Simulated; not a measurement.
Reactions of CH$_{4}$ClNOSi (`NC(=O)[SiH2]Cl`).

Computed with an electronic-structure code on PBE0-D4/def2-TZVP structures; ΔE is electronic, products minus reactants. CCSD(T)/CBS is the MP2 limit (def2-TZVPP, def2-QZVPP) plus CCSD(T) − MP2 in def2-TZVPP, frozen cores. This one scheme is used for every species. Functionals use def2-TZVPP. B3LYP here is the variant with VWN-RPA as its local correlation; programs differ in this. Each species was taken in one conformer, which may not be the lowest. Close contacts that the SMILES don't draw, and that count in the energies: O···B 1.68 Å in `BC(N)=O`.

| reaction | CCSD(T)/CBS(def2) (kcal/mol) |
| --- | --- |
| `NC(=O)[SiH2]Cl` + `CNC(C)C` → `CC(C)N(C)[SiH2]Cl` + `NC=O` | ? |
| `NC(=O)[SiH2]Cl` + SiH₄ → `NC(=O)[SiH3]` + `[SiH3]Cl` | 2.8 |
| `NC(=O)[SiH2]Cl` + `N[Si](O)(O)F` → `O[Si](O)(F)N[SiH2]Cl` + `NC=O` | -18.6 |
| `NC(=O)[SiH2]Cl` + BH₃ → `BC(N)=O` + `[SiH3]Cl` | -6.1 |
| `NC(=O)[SiH2]Cl` + `C=C[SiH](N)Cl` → `C=C[SiH](Cl)N[SiH2]Cl` + `NC=O` | ? |
| `NC(=O)[SiH2]Cl` + `F[Si]Cl` → `NC(=O)[SiH2]F` + `Cl[Si]Cl` | 2.3 |
| `NC(=O)[SiH2]Cl` + H₂ → `[SiH3]Cl` + `NC=O` | -6.2 |
| `NC(=O)[SiH2]Cl` + `C=CCN` → `C=CCN[SiH2]Cl` + `NC=O` | -19.7 |

Question: Fill in the missing values. (An estimate is asked.)

Answer: Computed: `NC(=O)[SiH2]Cl` + `CNC(C)C` → `CC(C)N(C)[SiH2]Cl` + `NC=O`: -18.1 kcal/mol; `NC(=O)[SiH2]Cl` + `C=C[SiH](N)Cl` → `C=C[SiH](Cl)N[SiH2]Cl` + `NC=O`: -18.0 kcal/mol.

Largest T1 diagnostic: 0.016, for `BC(N)=O`.

Wall-clock times of runs on species here (2 to 19 atoms): PBE0-D4/def2-TZVPP single point (19 runs), 0.05 to 17 s each on 2 to 4 threads, plus one NVIDIA H100 GPU for 4 of the runs; PBE0-D4/def2-TZVP vibrational analysis (14 runs), 0.15 s to 3.5 min each on 2 to 4 threads. They ran on various AMD EPYC, Arm Neoverse and Intel Xeon processors (where recorded). Some hosts and some GPUs were shared with other jobs. The program was a development build.
